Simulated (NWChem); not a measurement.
System: C₃H₆BN; SMILES CB1C=NC1

Here is an NWChem input.

```
start job
memory heap 200 mb stack 900 mb global 1100 mb
geometry units angstroms
  C      2.085054    -0.051882    -0.198534
  B      0.507454    -0.039282    -0.154834
  C     -0.727446    -0.896182    -0.379634
  N     -1.500746    -0.041082     0.171066
  C     -0.530246     0.942818     0.502066
  H      2.381254     0.987018    -0.469234
  H      2.525554    -0.782182    -0.874434
  H      2.414254    -0.230582     0.867766
  H     -0.892146    -1.881882    -0.842634
  H     -0.598446     1.892318    -0.067534
  H     -0.277346     1.070018     1.576466
end
basis spherical
  * library def2-svp
end
dft
  xc pbe0
  iterations 150
end
driver
  maxiter 120
end
task dft optimize
task dft freq
```

The level has its own optimisation; frequencies are unscaled. Brackets give each atom's bonded neighbours.

Task: Predict the main results of this run. (PBE0/def2-SVP.) Quantities: r B–C [B(CCC)–C(BHHH)] (Å); r B–C [B(CCC)–C(BHN)] (Å); r B–C [B(CCC)–C(BHHN)] (Å); r C–N [C(BHN)–N(CC)] (Å); highest harmonic frequency (cm⁻¹); lowest (cm⁻¹); zero-point energy (kcal/mol); dipole (D).

Result: The r B–C [B(CCC)–C(BHHH)] (Å) is 1.563 and the r B–C [B(CCC)–C(BHN)] (Å) is 1.536. The r B–C [B(CCC)–C(BHHN)] (Å) comes out as 1.587. The r C–N [C(BHN)–N(CC)] (Å) is 1.302, the highest harmonic frequency (cm⁻¹) is 3185 and the lowest (cm⁻¹) comes out as 79. The zero-point energy (kcal/mol) is 55.1 and the dipole (D) is 1.36.
